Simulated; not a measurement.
Reactions of CH$_{6}$AlClSi (`[CH3][Al]([SiH3])[Cl]`).

Program: an electronic-structure code. Geometries: PBE0-D4/def2-TZVP. ΔE: electronic, gas phase. CCSD(T)/CBS is the MP2 limit (def2-TZVPP, def2-QZVPP) plus CCSD(T) − MP2 in def2-TZVPP, frozen cores. This one scheme is used for every species, atoms too. Functionals use def2-TZVPP. Open shells (•) are unrestricted, without spin–orbit coupling. Spin–orbit coupling would lower the free atoms: a little for Al, C, Cl, Si. def2 core potentials past Kr. For Br, Ge, In, Sn outer-core shells are correlated without core-valence functions, so the limit isn't a true one: a few kJ/mol of doubt a bond, and 10 to 20 or more in all where bonds break to atoms. Scalar relativity is left out up to krypton. One conformer a species, not always the lowest.

| reaction | CCSD(T)/CBS(def2) (kJ/mol) |
| --- | --- |
| `[CH3][Al]([SiH3])[Cl]` + H₂O → `[OH][Al]([SiH3])[Cl]` + CH₄ | ? |
| `[CH3][Al]([SiH3])[Cl]` + `[CH3][GeH]([F])[F]` → `[CH3][Ge]([F])([F])[SiH3]` + `[CH3][AlH][Cl]` | -6 |
| `[CH3][Al]([SiH3])[Cl]` + `[SnH4]` → `[SiH3][Al]([Cl])[SnH3]` + CH₄ | -53 |
| `[CH3][Al]([SiH3])[Cl]` + HBr → `[CH3][Al]([SiH3])[Br]` + HCl | -2 |
| `[CH3][Al]([SiH3])[Cl]` + H₂ → `[SiH3][AlH][Cl]` + CH₄ | -18 |
| `[CH3][Al]([SiH3])[Cl]` + CH₃NH₂ → `C[NH][Al]([CH3])[Cl]` + SiH₄ | -92 |
| `[CH3][Al]([SiH3])[Cl]` + `[OH][In]([OH])[Cl]` → `[OH][In]([Cl])[O][SiH3]` + `[CH3][AlH][Cl]` | -92 |
| `[CH3][Al]([SiH3])[Cl]` + `SSS` → `CSSS` + `[SiH3][AlH][Cl]` | 42 |
| `[CH3][Al]([SiH3])[Cl]` → Al• + C• + Cl• + 6 H• + Si• | ? |
| `[CH3][Al]([SiH3])[Cl]` + CH₃NH₂ → `C[NH][Al]([CH3])[SiH3]` + HCl | ? |

(1) Fill in the missing values. (An estimate is asked.)

Largest T1 diagnostic: 0.018, for Al•.

Results:

(1) The calculation gave: `[CH3][Al]([SiH3])[Cl]` + H₂O → `[OH][Al]([SiH3])[Cl]` + CH₄: -144.3 kJ/mol; `[CH3][Al]([SiH3])[Cl]` → Al• + C• + Cl• + 6 H• + Si•: +3211.9 kJ/mol; `[CH3][Al]([SiH3])[Cl]` + CH₃NH₂ → `C[NH][Al]([CH3])[SiH3]` + HCl: +73.6 kJ/mol.

Wall times of runs on species here (2 to 15 atoms): PBE0-D4/def2-TZVPP single point (22 runs), 0.05 to 6.5 s each on 2 to 4 threads; CCSD(T)/def2-TZVPP single point (22 runs), 0.1 s to 23 min each on 2 to 4 threads, plus one NVIDIA H100 GPU for 2 of the runs; PBE0-D4/def2-TZVP relaxation (22 runs), 0.15 s to 3.7 min each on 2 to 4 threads, plus one NVIDIA H100 GPU for one of the runs; PBE0-D4/def2-TZVP vibrational analysis (18 runs), 0.15 s to 4.5 min each on 2 to 4 threads. They ran on various AMD EPYC and Arm Neoverse processors (where recorded). Some hosts and some GPUs were shared, and the program was a development build.
